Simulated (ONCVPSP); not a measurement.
## Fr (Z = 87): ONCV pseudisation with PBE, scalar-relativistic reference atom.

ONCVPSP 4.0.1 input, shortened (lines: element, Z, core and valence counts, functional; n l f; lmax; l rc ep ncon nbas qcut; lloc lpopt rc5 dvloc0; l nproj debl; icmod fcfact rcfact), PBE, scalar-relativistic:

```
  Fr 87.00   13    2        4      upf
    1    0    2.00
    2    0    2.00
    2    1    6.00
    3    0    2.00
    3    1    6.00
    3    2   10.00
    4    0    2.00
    4    1    6.00
    4    2   10.00
    4    3   14.00
    5    0    2.00
    5    1    6.00
    5    2   10.00
    6    0    2.00
    6    1    6.00
    2
    0    1.90    0.00    4    8    3.00
    1    2.15    0.00    3    7    4.30
    2    2.15    0.24    4    7    4.50
    4    2    1.20    1.00
    0    2    3.70
    1    2    1.90
    2    2    1.30
    1    0.60    0.00
```

All-electron outer shells of the reference configuration (PBE, scalar-relativistic, ld1.x):

| shell | level (eV) | outermost node (bohr) | outermost maximum (bohr) |
| --- | --- | --- | --- |
| 6p | -17.41 | 1.01 | 1.93 |

What the tests gave:

- Cutoffs needed: 44 Ha and 52 Ha (the cutoffs (Ha) at which the residual kinetic energy of the hardest occupied pseudo-wave falls to 1 and 0.1 mHa per electron)
- Ghost test: ghosts flagged at negative energy: d at -34.2 eV; GHOST(+) flagged for s at 50.5 eV, p at 79.5 eV; a true bound ghost makes a file unfit for plane-wave use
- Largest excitation error: -7.2 meV (all-electron minus pseudo) for 6s2 6p5 7s1, out of 4 test configurations
- rms error of d²Exc/dni dnj: 7.15 mHa without and 0.58 mHa with the model core

Generation and tests took about 3.9 s on one core of a shared server CPU.
